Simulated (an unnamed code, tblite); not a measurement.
Series SivinylX3: gap (eV) at several levels, gas phase, relaxed structures; the unnamed code, xTB through tblite. A dash marks a value that wasn't run or was left out as unsound. The structures are stationary points that may keep the symmetry of their start.

```json
{"species": "Si(vinyl)(NCO)3 (C5H3N3O3Si)", "state": "singlet", "geometry": "PBE-D4/def2-SVP", "GFN2-xTB": "4.43", "r2SCAN-D4/def2-TZVP": "5.43", "B3LYP-D4/6-31G": "6.89", "PBE0-D4/def2-SVP": "7.28", "PBE0-D4/def2-TZVP": "7.17"}
{"species": "Si(vinyl)(OMe)3 (C5H12O3Si)", "state": "singlet", "geometry": "PBE-D4/def2-SVP", "GFN2-xTB": "4.55", "r2SCAN-D4/def2-TZVP": "5.31", "B3LYP-D4/6-31G": "6.90", "PBE0-D4/def2-SVP": "7.32", "PBE0-D4/def2-TZVP": "7.22"}
{"species": "Si(vinyl)(OAc)3 (C8H12O6Si)", "state": "singlet", "geometry": "PBE-D4/def2-SVP", "GFN2-xTB": "4.36", "r2SCAN-D4/def2-TZVP": "4.93", "B3LYP-D4/6-31G": "–", "PBE0-D4/def2-SVP": "7.12", "PBE0-D4/def2-TZVP": "7.04"}
{"species": "Si(vinyl)(NHEt)3 (C8H21N3Si)", "state": "singlet", "geometry": "r2SCAN-D4/def2-SVP", "GFN2-xTB": "3.64", "r2SCAN-D4/def2-TZVP": "4.33", "B3LYP-D4/6-31G": "5.87", "PBE0-D4/def2-SVP": "6.30", "PBE0-D4/def2-TZVP": "6.21"}
```

Estimate the column for GFN1-xTB.

Si(vinyl)(NCO)3 (C5H3N3O3Si) 4.63; Si(vinyl)(OMe)3 (C5H12O3Si) 4.84; Si(vinyl)(OAc)3 (C8H12O6Si) 4.63; Si(vinyl)(NHEt)3 (C8H21N3Si) 3.67.

Over the 3 species that have every level, the mean is 4.38 at GFN1-xTB, 4.21 at GFN2-xTB, 5.02 at r2SCAN-D4/def2-TZVP, 6.55 at B3LYP-D4/6-31G, 6.96 at PBE0-D4/def2-SVP, 6.87 at PBE0-D4/def2-TZVP. Orbital gaps grow with the share of exact exchange and aren't one observable across functionals.

Cost: r2SCAN-D4/def2-SVP relaxation in the unnamed code (33 atoms), 4.8 min on 4 threads. The hosts were shared with other jobs. The unnamed code was a development build.
